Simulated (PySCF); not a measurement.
# Exercise with solution: oscillator strength and radiative lifetime

Al(H)3(HNMe2) (C2H10AlN), SMILES CNC.[AlH3] (of its parts, which are bonded in the computed structure), neutral, multiplicity 1.

Coordinates come from a PBE0-D3(BJ)/def2-SVP optimisation. The structure was generated by enumeration; whether it is a known compound was not checked.

TDDFT-B3LYP/def2-SVPD (PySCF 2.14.0) puts the first singlet state with f over 0.02 at 6.89 eV (vertical), with the transition dipole (0.000, 0.000, -0.420) in atomic units.

### Question
Find the oscillator strength, the wavelength and the radiative lifetime that this transition would have in vacuum if emission retraced absorption.

### Answer

|μ|² = 0.1764 au, so |μ| = 1.07 D. ΔE = 6.89/27.211 = 0.2532 hartree. f = (2/3) ΔE |μ|² = 0.030 (the program prints 0.030).
λ = 1239.84/6.89 = 180 nm; ν = 55572 cm⁻¹.
Einstein's coefficient A = 0.6670 ν² f s⁻¹ (ν in cm⁻¹) = 6.1e7 s⁻¹, so τ = 1/A = 16 ns. This state is S3; the lower singlets have f = 0.014, 0.019. The figure is the radiative limit of this one transition; relaxation, internal conversion, crossing to triplets and a medium change what is measured.
